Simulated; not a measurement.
**Nudged elastic band run: CH₂FOSi**

Input file:

```yaml
crystal:
  periodic: [false, false, false]
  atoms:
    - { symbol: C, position_ang: [-0.566846, 0.985234, -0.838731] }
    - { symbol: Si, position_ang: [-0.183508, -0.417704, -0.007178] }
    - { symbol: O, position_ang: [1.079249, -0.654233, 1.006465] }
    - { symbol: F, position_ang: [-0.60853, -1.886648, -0.449062] }
    - { symbol: H, position_ang: [-1.222855, 1.817418, -1.028686] }
    - { symbol: H, position_ang: [1.502491, 0.155934, 1.317182] }
magnetization:
  spin_polarized: true
  initial_magnetization: 1
basis:
  gaussian: { orbitals: "6-31G*" }
hamiltonian:
  xc: pbe0
  dispersion: d4
neb:
  order_check: false
  images: 5
  f_tol: 0.05
  max_iterations: 60
  initial_path: idpp
  optimiser: lbfgs
  climbing: true
  final_atoms:
    - { symbol: C, position_ang: [-0.8390666, 0.99567197, -0.5441509] }
    - { symbol: Si, position_ang: [-0.05733377, -0.42858187, -0.1508324] }
    - { symbol: O, position_ang: [1.09359112, -0.65382248, 0.99070905] }
    - { symbol: F, position_ang: [-0.62744883, -1.88950382, -0.42360538] }
    - { symbol: H, position_ang: [-1.05823699, 1.81748855, -1.20371913] }
    - { symbol: H, position_ang: [1.48849607, 0.15874864, 1.33158876] }
```

Run as:

```bash
$ dft run input.yaml --threads 1 --pin off --max-ram 2048MiB --backend cpu --events-out ev --progress --plain --runs-dir out
```

Output, in part (warnings, iteration lines, the closing report on the highest movable image, with atoms numbered from 0):

```
NEB end point (image 0): max|allowed force component| = 1.163e-2 eV/Å (the criterion of neb.relax_end_points is 1.000e-2)
NEB end point (image 6): max|allowed force component| = 1.782e-2 eV/Å (the criterion of neb.relax_end_points is 1.000e-2)
NEB iter   1: max|band force component| = 3.256e-1 eV/Å  barrier→ = 0.0127 eV  barrier← = 0.0125 eV  CI = image 3  Δτ_max = 0.0058 Å  (355 SCF iters)
NEB iter   2: max|band force component| = 2.057e-1 eV/Å  barrier→ = 0.0111 eV  barrier← = 0.0109 eV  CI = image 3  Δτ_max = 0.0019 Å  (167 SCF iters)
NEB iter   3: max|band force component| = 1.280e-1 eV/Å  barrier→ = 0.0103 eV  barrier← = 0.0101 eV  CI = image 3  Δτ_max = 0.0036 Å  (155 SCF iters)
NEB iter   4: max|band force component| = 5.000e-2 eV/Å  barrier→ = 0.0097 eV  barrier← = 0.0096 eV  CI = image 3  Δτ_max = 0.0000 Å  (411 SCF iters)
Total energy: -13699.77649678 eV, -503.4575002147 hartree
Atom 0 at    -0.799940     0.979397    -0.569356 Å, force    -0.025576     0.014787    -0.022925 eV/Å
Atom 1 at    -0.097726    -0.431891    -0.093823 Å, force     0.007592    -0.050092     0.005464 eV/Å
Atom 2 at     1.198484    -0.652485     0.877595 Å, force     0.005327    -0.017231     0.007203 eV/Å
Atom 3 at    -0.548334    -1.898564    -0.514318 Å, force     0.018750     0.024315     0.013916 eV/Å
Atom 4 at    -1.333927     1.839111    -0.921181 Å, force    -0.011304     0.031230    -0.004333 eV/Å
Atom 5 at     1.581443     0.164434     1.221073 Å, force     0.005212    -0.003009     0.000675 eV/Å
Dipole moment:     0.207594     0.328065     0.185257 e Å
```

The forces met the threshold. Another band between the same ends (5 images) ends at a top of the same energy, where a vibrational analysis finds 1 clearly imaginary mode.

Final band (atoms are numbered from 1 in the order of the input):

```tsv
image	path coordinate (Å)	energy (eV)	dihedral C1–Si2–O3–H6 (°)
0	0.00	0.000	16
1	0.09	0.003	11
2	0.17	0.007	6
3	0.26	0.010	1
4	0.34	0.008	-4
5	0.43	0.004	-9
6	0.51	0.000	-14
```

The run took 53 s on 1 CPU thread of a shared host.
